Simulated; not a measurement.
A set of 12 reactions (group exchange), with CCSD(T)/CBS values in kJ/mol:

```csv
reaction,ΔE
`C[SiH2]P` + `CCS(C)(=O)=O` → `CCS(=O)(=O)CC` + `[SiH3]P`,37.6
`FCC1CO1` + CH₃OH → `OCC1CO1` + `CF`,-9.2
`B[Se]CF` + `[CH3][AlH2]` → `B[Se][AlH][CH3]` + `CF`,-176.3
`C[SiH](O)N[SiH2]O` + `[NH2][SnH3]` → `[NH2][SnH2][SiH2]O` + `C[SiH](N)O`,49.1
`[SiH3][O][Zn][Cl]` + `C#CSC` → `C[S][Zn][Cl]` + `C#CO[SiH3]`,42.2
`FC1=C([SiH3])N1` + `N[SiH](N)F` → `N[SiH](N)[SiH3]` + `FC1=C(F)N1`,346.5
`C#[C][GeH]([NH2])[SH]` + `COC(=O)OC` → `[CH3][GeH]([NH2])[SH]` + `C#COC(=O)OC`,67.2
`C=C[SiH2][SnH3]` + `FC[SiH2]F` → `F[SiH2][CH](F)[SnH3]` + `C=C[SiH3]`,52.3
`B[Se][SiH2][SiH3]` + `[SiH3]Cl` → `B[Se][SiH2]Cl` + `[SiH3][SiH3]`,0.2
`CC(=O)OBCl` + `CCC(=O)OC` → `CB(Cl)OC(C)=O` + `CCC(=O)O`,-94.6
`C=CC(=C)[TeH]` + `CC[SeH]` → `CC([SeH])[TeH]` + `C=CC=C`,1.9
`C=CCCCCCCCC` + `CCC#N` → `CCCCCCCC#N` + `C=CCCC`,-16.3
```

Isolated molecules relaxed with PBE0-D4/def2-TZVP; ΔE leaves out vibrations. CCSD(T)/CBS is the MP2 limit (def2-TZVPP, def2-QZVPP) plus CCSD(T) − MP2 in def2-TZVPP, frozen cores. This one scheme is used for every species. Functionals use def2-TZVPP. Elements past krypton have def2 core potentials. For Ge, Se, Sn, Te outer-core shells are correlated without core-valence functions, which leaves a few kJ/mol of doubt a bond. Scalar relativity is left out up to krypton. Each species was taken in one conformer, which may not be the lowest. Close contacts that the SMILES don't draw, and that count in the energies: H···Al 1.94 Å in `B[Se][AlH][CH3]`.

Q: Give the mean, mean absolute and largest difference (level minus CCSD(T)/CBS, kJ/mol) for: ωB97X-V, ωB97M-V, PBE, r2SCAN, PBE0, HF/def2-TZVPP, MP2/def2-TZVPP, SCS-MP2/def2-TZVPP, CCSD/def2-TZVPP, HF/def2-QZVPP, MP2/def2-QZVPP, HF/CBS(def2), MP2/CBS(def2), CCSD/CBS(def2). (Estimate.)

A: the program gave:
| level | mean | mean absolute | largest |
| --- | --- | --- | --- |
| ωB97X-V | -0.9 | 5.4 | -20.9 |
| ωB97M-V | -0.7 | 4.1 | -11.2 |
| PBE | -7.0 | 11.5 | -42.1 |
| r2SCAN | -2.2 | 4.7 | -10.8 |
| PBE0 | -5.2 | 9.1 | -30.7 |
| HF/def2-TZVPP | 6.0 | 11.4 | 31.0 |
| MP2/def2-TZVPP | 2.7 | 3.6 | 13.9 |
| SCS-MP2/def2-TZVPP | 4.0 | 4.9 | 12.9 |
| CCSD/def2-TZVPP | 2.0 | 3.2 | 11.6 |
| HF/def2-QZVPP | 6.5 | 11.5 | 32.3 |
| MP2/def2-QZVPP | 2.0 | 3.7 | 17.4 |
| HF/CBS(def2) | 6.6 | 11.5 | 32.4 |
| MP2/CBS(def2) | 1.2 | 3.9 | 18.8 |
| CCSD/CBS(def2) | 0.5 | 1.4 | 3.4 |

The largest T1 diagnostic in the set is 0.015, for `[SiH3][O][Zn][Cl]` (customary mark 0.02).

CCSD(T)/CBS is a level of theory with its own doubt, and the functionals carry their triple-zeta basis error, so these figures describe this set and don't rank the functionals.

Wall-clock times of runs on species here (5 to 30 atoms): PBE0-D4/def2-TZVPP single point (47 runs), 0.55 to 16 s each on 2 to 5 threads, plus one NVIDIA H100 GPU for 6 of the runs; wB97M-V/def2-TZVPP single point (47 runs), 2.5 to 35 s each on 2 to 5 threads, plus one NVIDIA H100 GPU for 6 of the runs; PBE0-D4/def2-TZVP relaxation (47 runs), 4.2 s to 1.8 min each on 2 to 5 threads, plus one NVIDIA H100 GPU for 9 of the runs; PBE0-D4/def2-TZVP vibrational analysis (32 runs), 7.5 s to 4.3 min each on 2 to 4 threads, plus one NVIDIA H100 GPU for one of the runs. They ran on various AMD EPYC, Arm Neoverse and Intel Xeon processors (where recorded). Some hosts and some GPUs were shared, and the program was a development build.
